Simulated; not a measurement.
C6H10MnO6⁺ (relaxed from a model of cis-Mn(H2O)2(malonaldehydate)2, whose bonding it doesn't keep). Charge 1, multiplicity 5. Geometry r2SCAN-D4/def2-SVP, that of the neutral sextet; atoms count from 1.

```xyz
23

Mn    0.345    0.396    0.277
O    -1.361    0.528   -2.493
H    -1.904    0.687   -1.692
H    -0.980   -0.345   -2.274
O     0.536    1.847   -1.306
H    -0.156    1.475   -1.944
H     1.384    1.803   -1.769
O     0.140   -1.292   -0.973
C     1.040   -2.148   -1.249
C     2.393   -2.092   -0.895
C     2.983   -1.012   -0.204
O     2.403    0.022    0.223
H     0.716   -3.030   -1.843
H     3.040   -2.917   -1.206
H     4.080   -1.077   -0.028
O    -1.762    0.767    0.175
C    -2.548    0.963    1.152
C    -2.207    0.978    2.511
C    -0.899    0.776    2.993
O     0.139    0.555    2.309
H    -3.616    1.141    0.902
H    -3.001    1.161    3.238
H    -0.764    0.816    4.097
```

The charge 1 quintet is spin-contaminated (final ⟨S²⟩ up to 6.34, 6.00 for a pure state). In the quintet geometry the species has come apart into loosely held pieces.

Question: Estimate the Mulliken populations from the PBE0/def2-TZVP orbitals of the program.

Answer: 
```tsv
atom	charge (e)	spin (α − β)	d electrons
Mn1	0.91	4.49	5.16
O2	-0.62	0.00	–
H3	0.36	0.00	–
H4	0.35	0.00	–
O5	-0.58	0.02	–
H6	0.39	0.00	–
H7	0.37	0.00	–
O8	-0.48	-0.06	–
C9	0.24	0.01	–
C10	-0.27	-0.03	–
C11	0.23	0.01	–
O12	-0.35	-0.15	–
H13	0.18	-0.01	–
H14	0.18	0.00	–
H15	0.19	-0.02	–
O16	-0.46	-0.13	–
C17	0.27	0.01	–
C18	-0.30	-0.01	–
C19	0.25	0.01	–
O20	-0.41	-0.10	–
H21	0.18	-0.02	–
H22	0.18	0.00	–
H23	0.18	-0.02	–
```
Mulliken values depend strongly on the basis.

Question: Where does the spin sit?

Answer: Summed by element: Mn 4.49, O -0.42, H -0.07, C 0.01, of 4 unpaired in all. Largest on single atoms: Mn1 4.49, O12 -0.15, O16 -0.13.

Question: And the Mayer bond orders between heavy atoms (over 0.3)?

Answer: Mn1–O5 0.45 (2.16 Å); Mn1–O8 0.49 (2.11 Å); Mn1–O12 0.56 (2.09 Å); Mn1–O16 0.47 (2.14 Å); Mn1–O20 0.58 (2.05 Å); O8–C9 1.35 (1.27 Å); C9–C10 1.41 (1.40 Å); C10–C11 1.36 (1.41 Å); C11–O12 1.40 (1.26 Å); O16–C17 1.34 (1.27 Å); C17–C18 1.43 (1.40 Å); C18–C19 1.38 (1.41 Å); C19–O20 1.38 (1.26 Å).
